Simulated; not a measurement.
Reactions of GeH8OSi2, SMILES `O[SiH2][SiH2][GeH3]`.

Calculated with an electronic-structure code (gas phase, PBE0-D4/def2-TZVP geometries, no zero-point term in ΔE). CBS: MP2 limit from def2 TZ/QZ plus the TZ coupled-cluster correction, frozen cores. This one scheme is used for every species. For Br, Ge outer-core shells are correlated without core-valence functions, which leaves a few kJ/mol of doubt a bond. Scalar relativity is left out up to krypton. One conformer a species, not always the lowest.

Order these by ΔE at CCSD(T)/CBS, lowest first. (An estimate is asked.)
A. `O[SiH2][SiH2][GeH3]` + `O[SiH2]S` → `O[SiH2]O[SiH2]S` + `[SiH3][GeH3]`
B. `O[SiH2][SiH2][GeH3]` + `OBF` → `O[SiH2]OBF` + `[SiH3][GeH3]`
C. `O[SiH2][SiH2][GeH3]` + `C#C[SiH](F)Cl` → `F[SiH](Cl)C#[C][GeH3]` + `O[SiH2][SiH3]`
D. `O[SiH2][SiH2][GeH3]` + `C#CCC` → `C#CC[CH2][GeH3]` + `O[SiH2][SiH3]`
E. `O[SiH2][SiH2][GeH3]` + H₂S → `S[SiH2][GeH3]` + `O[SiH3]`
F. `O[SiH2][SiH2][GeH3]` + `CSS` → `CS[S][GeH3]` + `O[SiH2][SiH3]`
G. `O[SiH2][SiH2][GeH3]` + HBr → `O[SiH2][SiH2]Br` + GeH₄

A (-132.2 kJ/mol), B (-107.9 kJ/mol), G (-71.0 kJ/mol), E (-53.0 kJ/mol), F (-21.9 kJ/mol), C (+7.0 kJ/mol), D (+44.2 kJ/mol).

Largest T1 diagnostic: 0.013, for `OBF`.

Wall-clock times of runs on species here: PBE0-D4/def2-TZVP vibrational analysis (17 runs), 2.9 s to 5.7 min each. They ran on 2 to 4 threads of various AMD EPYC and Arm Neoverse processors (where recorded), plus one NVIDIA H100 GPU for one of the runs. Some shared hosts and GPUs; development build.
